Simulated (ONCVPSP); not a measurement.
## Pseudopotential generation for titanium (Ti): ONCV, PBEsol, scalar-relativistic.

titanium (Ti), optimised norm-conserving Vanderbilt (ONCV), made with ONCVPSP 4.0.1 (PBEsol, scalar-relativistic). Core [Ne], reference 3s2 3p6 3d2 4s2. Waves: 3s+4s: rc 1.90 bohr, ncon 4, nbas 9, qcut 6 1/bohr, 2 projectors; 3p: rc 1.70 bohr, ncon 5, nbas 10, qcut 10 1/bohr, local; 3d: rc 2.00 bohr, ncon 4, nbas 9, qcut 7.7 1/bohr, 1 projector. Local part: the p channel. Core correction: Teter function, fcfact 3.5, rcfact 1.4.

(1) Estimate the cutoffs (Ha) at which the residual kinetic energy of the hardest occupied pseudo-wave falls to 1 and 0.1 mHa per electron.

(2) What does a ghost test show?

(3) Tests: 3s2 3p6 3d2 4s1; 3s2 3p6 3d2 4s0; 3s2 3p6 3d1 4s0; 3s2 3p6 3d2.5 4s1.5. Which has the largest error in its energy relative to the reference configuration, and how large is it?

Results:

(1) 23 Ha and 26 Ha.

(2) No bound ghost flagged; no localised positive-energy state flagged.

(3) 3s2 3p6 3d1 4s0, with +76 meV (all-electron minus pseudo) on +47.73 eV.

Timing: the ONCVPSP run behind this needed 4 s of wall time on one thread (processor not recorded).
